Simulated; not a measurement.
Reactions of C$_{2}$H$_{5}$FSn (`C=[CH][SnH2][F]`).

Program: an electronic-structure code. Geometries: PBE0-D4/def2-TZVP. ΔE: electronic, gas phase. CCSD(T)/CBS is the MP2 limit (def2-TZVPP, def2-QZVPP) plus CCSD(T) − MP2 in def2-TZVPP, frozen cores. This one scheme is used for every species. Functionals use def2-TZVPP. B3LYP here is the variant with VWN-RPA as its local correlation; programs differ in this. def2 core potentials past Kr. For Br, Ga, Sn outer-core shells are correlated without core-valence functions, which leaves a few kJ/mol of doubt a bond. Scalar relativity is left out up to krypton. One conformer a species, not always the lowest.

```
                                                                        reaction  B3LYP-D4 (kJ/mol)  CCSD(T)/CBS(def2) (kJ/mol)
                            `C=[CH][SnH2][F]` + H₂O → `[OH][SnH2][F]` + ethylene                -43                         -37
`C=[CH][SnH2][F]` + `[NH2][GaH][SiH3]` → `C=[CH][Ga]([NH2])[SiH3]` + `[F][SnH3]`                -11                          -8
          `C=[CH][SnH2][F]` + `O[SiH2][SiH3]` → `C=C[SiH2][SiH2]O` + `[F][SnH3]`                -14                          -7
                            `C=[CH][SnH2][F]` + HBr → `[F][SnH2][Br]` + ethylene               -122                        -119
                                 `C=[CH][SnH2][F]` + H₂ → `[F][SnH3]` + ethylene                -34                         -26
```

Largest T1 diagnostic: 0.015, for `[NH2][GaH][SiH3]`.

Wall times of runs on species here (2 to 13 atoms): PBE0-D4/def2-TZVPP single point (12 runs), 0.05 to 3.7 s each on 2 to 4 threads, plus one NVIDIA H100 GPU for one of the runs; PBE0-D4/def2-TZVP vibrational analysis (10 runs), 0.15 s to 1.8 min each on 2 to 4 threads. They ran on various AMD EPYC, Arm Neoverse and Intel Xeon processors (where recorded). Some hosts and some GPUs were shared with other jobs. The program was a development build.
